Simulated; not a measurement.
Problem. All-electron atom: the hassium ion Hs+ in [Rn] 5f14 6d5 7s2 (the NIST ground configuration). All-electron calculation, non-relativistic Kohn-Sham, PBEsol, spin-unpolarised, spherical densities, point nucleus; relativity is left out, which matters for an element this heavy. Program: a radial shooting solver on a logarithmic mesh with Libxc functionals. Some entries of the table are withheld. Estimate them.

| orbital | occ. | eigenvalue (eV) | <1/r> (bohr^-1) |
|---|---|---|---|
| 1s | 2 | -140130.8 | (1) |
| 2s | 2 | -25120.26 | 25.65 |
| 2p | 6 | -24435.84 | 25.70 |
| 3s | 2 | -6685.688 | 10.24 |
| 3p | 6 | -6338.298 | 10.22 |
| 3d | 10 | -5688.250 | 10.19 |
| 4s | 2 | (2) | 4.789 |
| 4p | 6 | (3) | 4.724 |
| 4d | 10 | -1359.082 | 4.597 |
| 4f | 14 | -910.5853 | 4.413 |
| 5s | 2 | -439.2104 | 2.338 |
| 5p | 6 | -366.5955 | 2.254 |
| 5d | 10 | -235.3816 | 2.071 |
| 6s | 2 | -74.1886 | 1.026 |
| 5f | 14 | -70.9707 | 1.700 |
| 6p | 6 | -51.6277 | 0.9302 |
| 6d | 5 | -17.7107 | (4) |
| 7s | 2 | -11.5905 | 0.3848 |

Solution. 
(1) 1s <1/r> (bohr^-1): 107.4
(2) 4s eigenvalue (eV): -1847.255
(3) 4p eigenvalue (eV): -1677.736
(4) 6d <1/r> (bohr^-1): 0.6900

Cost: the run behind this needed 0.2 s (wall time) on one thread (processor not recorded).
